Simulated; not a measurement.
Reactions of C2H9NOSi (`CO[SiH](C)N`).

Calculated with an electronic-structure code (gas phase, PBE0-D4/def2-TZVP geometries, no zero-point term in ΔE). CBS: MP2 limit from def2 TZ/QZ plus the TZ coupled-cluster correction, frozen cores. This one scheme is used for every species. Functionals use def2-TZVPP. Open shells (•) are unrestricted, without spin–orbit coupling. For Se outer-core shells are correlated without core-valence functions, which leaves a few kJ/mol of doubt a bond. Scalar relativity is left out up to krypton. Each species was taken in one conformer, which may not be the lowest.

```json
{"reaction": "`CO[SiH](C)N` → `CO[Si]C` + NH₃", "ωB97X-V (eV)": "2.68", "CCSD(T)/CBS(def2) (eV)": "2.57"}
{"reaction": "`CO[SiH](C)N` + H₂O → `CO[SiH](N)O` + CH₄", "ωB97X-V (eV)": "-1.22", "CCSD(T)/CBS(def2) (eV)": "-1.19"}
{"reaction": "`CO[SiH](C)N` + NH₃ → `CO[SiH](N)N` + CH₄", "ωB97X-V (eV)": "-0.75", "CCSD(T)/CBS(def2) (eV)": "-0.75"}
{"reaction": "`CO[SiH](C)N` + H₂Se → `CO[SiH](C)[SeH]` + NH₃", "ωB97X-V (eV)": "-0.08", "CCSD(T)/CBS(def2) (eV)": "-0.14"}
{"reaction": "`CO[SiH](C)N` → `C[O]`• + `C[SiH]N`•", "ωB97X-V (eV)": "5.19", "CCSD(T)/CBS(def2) (eV)": "5.38"}
{"reaction": "`CO[SiH](C)N` → `CC(O)N[SiH3]`", "ωB97X-V (eV)": "1.82", "CCSD(T)/CBS(def2) (eV)": "1.88"}
{"reaction": "`CO[SiH](C)N` → CH₄ + `CO[Si]N`", "ωB97X-V (eV)": "1.37", "CCSD(T)/CBS(def2) (eV)": "1.29"}
{"reaction": "`CO[SiH](C)N` + `O[SiH3]` → `CO[SiH](N)O[SiH3]` + CH₄", "ωB97X-V (eV)": "-1.43", "CCSD(T)/CBS(def2) (eV)": "-1.45"}
{"reaction": "`CO[SiH](C)N` + HCl → `CO[SiH](N)Cl` + CH₄", "ωB97X-V (eV)": "-1.20", "CCSD(T)/CBS(def2) (eV)": "-1.19"}
```

Largest T1 diagnostic: 0.019, for `C[O]`•.

Wall-clock times of runs on species here (2 to 15 atoms): PBE0-D4/def2-TZVPP single point (17 runs), 0.2 to 15 s each on 2 to 4 threads, plus one NVIDIA H100 GPU for 4 of the runs; PBE0-D4/def2-TZVP relaxation (17 runs), 0.65 to 98 s each on 2 to 4 threads, plus one NVIDIA H100 GPU for 4 of the runs. They ran on various AMD EPYC and Arm Neoverse processors (where recorded). Some hosts and some GPUs were shared with other jobs. The program was a development build.
